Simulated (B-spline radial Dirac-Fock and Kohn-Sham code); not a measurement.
**The free rutherfordium atom: differential elastic cross section for electrons at 4.8 keV**

The computed values come from a B-spline atomic structure program: relativistic (Dirac) partial waves in the static field of the Dirac-Fock atom with Furness-McCarthy exchange, without polarisation or absorption potentials.

```tsv
θ (°)	dσ/dΩ (Å²/sr)	Sherman function
5	12.5	0.000
10	1.92	0.003
15	0.599	0.005
20	0.281	-0.004
25	0.157	-0.022
30	0.0960	-0.036
35	0.0640	-0.027
40	0.0457	0.012
45	0.0340	0.067
50	0.0256	0.118
55	0.0192	0.140
60	0.0145	0.109
65	0.0112	0.012
70	0.00921	-0.133
75	0.00837	-0.258
80	0.00842	-0.296
85	0.00901	-0.246
90	0.00974	-0.148
95	0.0102	-0.036
100	0.0101	0.075
105	0.00935	0.184
110	0.00785	0.295
115	0.00587	0.417
120	0.00383	0.547
125	0.00226	0.581
130	0.00172	0.126
135	0.00270	-0.383
140	0.00552	-0.410
145	0.0103	-0.323
150	0.0167	-0.242
155	0.0242	-0.179
160	0.0322	-0.130
165	0.0397	-0.091
170	0.0458	-0.058
175	0.0498	-0.028
```

The total elastic cross section is 1.62 Å², the first transport cross section 0.164 Å² and the second, weighted with (3/2) sin²θ, 0.194 Å². The mean deflection is ⟨1 − cos θ⟩ = 0.102, and 4.0 % of the collisions scatter beyond 90°.

On this grid of angles the cross section has minima near 75°, 130°.
